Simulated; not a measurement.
Values are calculated unless marked as measured or tabulated.
Task: Db2+, configuration [Rn] 5f14 6d2 7s1. Level of theory: non-relativistic Kohn-Sham, LB94 model potential, spin-polarised, spherical densities, point nucleus; open shells are filled with parallel spins first (spin-orbit coupling, left out, can overturn this in heavy ions); relativity is left out, which matters for an element this heavy (a radial shooting solver on a logarithmic mesh with Libxc functionals). Some entries of the table are withheld. Estimate them.

orbital  occ.  eigenvalue (hartree)  <r> (bohr)
1s up       1             -4868.354     0.01438
1s down     1             -4868.354     0.01438
2s up       1             -868.5847     0.05987
2s down     1             -868.5832     0.05987
2p up       3             -844.4842     0.05039
2p down     3             -844.4833     0.05039
3s up       1             -229.4573      0.1475
3s down     1             -229.4564      0.1475
3p up       3             -217.2155      0.1394
3p down     3             -217.2144      0.1394
3d up       5             -194.2418      0.1201
3d down     5             -194.2401      0.1201
4s up       1             -62.82247      0.3077
4s down     1             -62.82134      0.3077
4p up       3             -56.87537      0.3051
4p down     3             -56.87411      0.3051
4d up       5             -45.69506      0.2970
4d down     5             -45.69359      0.2970
4f up       7             -29.99183      0.2764
4f down     7             -29.99045      0.2764
5s up       1             -14.74497      0.6140
5s down     1             -14.74061      0.6141
5p up       3             -12.25331      0.6325
5p down     3             -12.24956      0.6327
5d up       5              -7.77837      0.6799
5d down     5              -7.77632      0.6802
6s down     1              -2.82864       1.353
6s up       1              -2.81590       1.351
5f down     7              -2.29082      0.8427
5f up       7              -2.28810      0.8413
6p down     3              -2.09178       1.499
6p up       3              -2.07724       1.494
6d down     0              -1.02077       2.033
6d up       2              -0.99675       2.011
7s down     0              -0.83933       3.156
7s up       1              -0.80115       3.173
7p down     0              -0.66615         (1)
7p up       0              -0.63089         (2)
6f down     0              -0.36912       4.428
6f up       0              -0.34056       4.649

Result: 
(1) 7p down <r> (bohr): 3.621
(2) 7p up <r> (bohr): 3.673

Time and hardware: the calculation behind this took 0.39 s (wall time) on one thread (processor not recorded).
